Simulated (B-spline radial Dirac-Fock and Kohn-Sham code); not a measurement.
**Energy-loss ionisation edge M1 (3s) of Fm**

System: neutral fermium, configuration 1s2 2s2 2p6 3s2 3p6 3d10 4s2 4p6 4d10 4f14 5s2 5p6 5d10 5f12 6s2 6p6 7s2. Calculated with a radial atomic solver, using the first Born approximation with generalised oscillator strengths from a Dirac-Hartree-Slater potential (longitudinal and transverse terms; continuum final states only, so no white lines or fine structure). The edge is taken at 7179.7 eV (orbital energy of the model).

Partial cross sections σ(β, Δ) in barn, integrated over a window Δ above the edge and up to the collection semi-angle β, for parallel illumination:

```tsv
E₀ (kV)	β (mrad)	Δ = 25 eV	Δ = 50 eV	Δ = 100 eV	Δ = 200 eV	Δ = 300 eV
60	10	?	?	?	?	?
60	20	0.0331	0.0650	0.127	0.247	0.360
80	5	0.00291	0.00573	0.0112	0.0218	0.0317
80	10	0.0115	0.0226	0.0444	0.0861	0.125
80	50	0.215	0.423	0.831	1.62	2.36
100	100	0.560	1.11	2.19	4.28	6.28
120	5	0.00453	0.00891	0.0175	0.0339	0.0494
120	20	0.0650	0.128	0.251	0.488	0.712
200	5	0.00809	0.0159	0.0313	0.0608	0.0886
200	10	0.0312	0.0615	0.121	0.235	0.343
200	20	0.104	0.205	0.403	0.783	1.14
300	10	0.0516	0.102	0.200	0.389	0.567
300	20	0.147	0.289	0.569	1.11	1.63
300	50	0.368	0.727	1.44	2.81	4.13
```

Task: Give the row for 60 kV and 10 mrad.

Result: 0.00850 b for 25 eV, 0.0167 b for 50 eV, 0.0327 b for 100 eV, 0.0634 b for 200 eV, 0.0923 b for 300 eV.
